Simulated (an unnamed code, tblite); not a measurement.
Two members of one family (Same ligands, another metal), computed with the unnamed code in the gas phase; def2 core potentials for Pd, Pt, no spin–orbit coupling. The two geometries come from different levels. Binding counts from free atoms in the multiplicity of their measured ground term, without zero-point energy. Singlets are spin-restricted. Names give formal oxidation states. A dash marks a value that wasn't run or was left out as unsound. The structures are stationary points that may keep the symmetry of their start.

First: trans-PdMe2(CNMe)2 (singlet, charge 0, PBE-D4/def2-SVP geometry).

Cartesian coordinates in Å:
```
Pd 0.0049 -0.0163 0.0017
C 0.6174 -0.0503 -2.0549
H 0.3672 0.9323 -2.5089
H 0.0997 -0.8441 -2.6294
H 1.7111 -0.2120 -2.1515
C -1.6831 -0.8094 -0.4830
N -2.7221 -1.2928 -0.7807
C -3.9579 -1.8651 -1.1342
H -4.2856 -1.5001 -2.1292
H -4.7369 -1.6051 -0.3878
H -3.8714 -2.9703 -1.1789
C -0.6155 0.0490 2.0545
H -1.0920 1.0357 2.2430
H 0.2446 -0.0615 2.7455
H -1.3526 -0.7448 2.2900
C 1.6922 0.7787 0.4861
N 2.7276 1.2703 0.7827
C 3.9582 1.8567 1.1355
H 3.8325 2.5336 2.0054
H 4.3684 2.4435 0.2876
H 4.6932 1.0719 1.4066
```

```json
{"level": "PBE-D4/def2-SVP", "HOMO (eV)": "-4.22", "LUMO (eV)": "-1.48", "gap (eV)": "2.74", "vertical IE (eV)": "–", "binding per atom (eV)": "4.21"}
{"level": "PBE-D4/def2-TZVP", "HOMO (eV)": "-4.38", "LUMO (eV)": "-1.62", "gap (eV)": "2.76", "vertical IE (eV)": "6.86", "binding per atom (eV)": "4.18"}
{"level": "r2SCAN-D4/def2-TZVP", "HOMO (eV)": "-4.52", "LUMO (eV)": "-1.46", "gap (eV)": "3.05", "vertical IE (eV)": "6.75", "binding per atom (eV)": "4.07"}
{"level": "PBE0-D4/def2-SVP", "HOMO (eV)": "-5.16", "LUMO (eV)": "-0.63", "gap (eV)": "4.53", "vertical IE (eV)": "–", "binding per atom (eV)": "4.09"}
{"level": "PBE0-D4/def2-TZVP", "HOMO (eV)": "-5.27", "LUMO (eV)": "-0.74", "gap (eV)": "4.53", "vertical IE (eV)": "6.82", "binding per atom (eV)": "4.05"}
```

Metal–donor distances: 4 × C 1.93 to 2.15 Å. The relaxed triplet lies at 1.56 eV (r2SCAN-D4/def2-TZVP) to 1.78 eV (LDA (SPW92)/def2-TZVP) from the singlet.

Second: trans-PtMe2(CNMe)2 (singlet, charge 0, PBE0-D4/def2-SVP geometry).

Cartesian coordinates in Å:
```
Pt 0.018 -0.008 0.010
C -1.231 -1.598 0.723
H -2.267 -1.456 0.366
H -1.269 -1.648 1.822
H -0.894 -2.585 0.366
C -0.286 0.970 1.645
N -0.475 1.565 2.634
C -0.704 2.282 3.816
H -1.726 2.102 4.179
H -0.574 3.361 3.641
H 0.007 1.964 4.594
C 1.257 1.585 -0.713
H 0.650 2.303 -1.292
H 2.060 1.224 -1.375
H 1.740 2.149 0.102
C 0.309 -0.979 -1.632
N 0.481 -1.567 -2.626
C 0.684 -2.272 -3.823
H 0.810 -1.571 -4.661
H -0.177 -2.924 -4.031
H 1.587 -2.895 -3.745
```

Question: What does the change do? Estimate second minus first.

Answer: 
```json
{"level": "PBE-D4/def2-SVP", "Δ HOMO (eV)": "-0.17", "Δ LUMO (eV)": "-0.06", "Δ gap (eV)": "0.11", "Δ vertical IE (eV)": "–", "Δ binding per atom (eV)": "0.09"}
{"level": "PBE-D4/def2-TZVP", "Δ HOMO (eV)": "-0.18", "Δ LUMO (eV)": "-0.06", "Δ gap (eV)": "0.12", "Δ vertical IE (eV)": "0.23", "Δ binding per atom (eV)": "0.11"}
{"level": "r2SCAN-D4/def2-TZVP", "Δ HOMO (eV)": "-0.20", "Δ LUMO (eV)": "-0.08", "Δ gap (eV)": "0.12", "Δ vertical IE (eV)": "0.25", "Δ binding per atom (eV)": "0.10"}
{"level": "PBE0-D4/def2-SVP", "Δ HOMO (eV)": "-0.23", "Δ LUMO (eV)": "-0.10", "Δ gap (eV)": "0.13", "Δ vertical IE (eV)": "–", "Δ binding per atom (eV)": "0.11"}
{"level": "PBE0-D4/def2-TZVP", "Δ HOMO (eV)": "-0.26", "Δ LUMO (eV)": "-0.10", "Δ gap (eV)": "0.16", "Δ vertical IE (eV)": "0.30", "Δ binding per atom (eV)": "0.12"}
```

Metal–donor distances: 4 × C 1.93 to 2.14 Å. The relaxed triplet lies at 1.77 eV (r2SCAN-D4/def2-TZVP) to 2.11 eV (BHLYP-D4/def2-TZVP) from the singlet.

Time and hardware: 50 timed runs behind this (inputs of 21 atoms) took up to 31 s of wall time each (median 4.3 s), on 1 to 4 threads of Arm Neoverse V2 or Intel Xeon 6975P-C. Among them: PBE-D4/def2-SVP single point in the unnamed code (2 runs), 1.4 to 2.7 s each on 4 threads; PBE0-D4/def2-SVP single point in the unnamed code (2 runs), 2.4 to 4.1 s each on 4 threads; PBE-D4/def2-SVP relaxation in the unnamed code, 6.5 s on 4 threads; r2SCAN-D4/def2-TZVP single point in the unnamed code (6 runs), 6 to 21 s each on 4 threads; BHLYP-D4/def2-TZVP single point in the unnamed code (2 runs), 9.5 to 26 s each on 4 threads; PBE0-D4/def2-SVP relaxation in the unnamed code, 28 s on 4 threads. The times give a sense of scale, and aren't a controlled comparison. The hosts were shared, so the times are rough. The unnamed code was a development build.
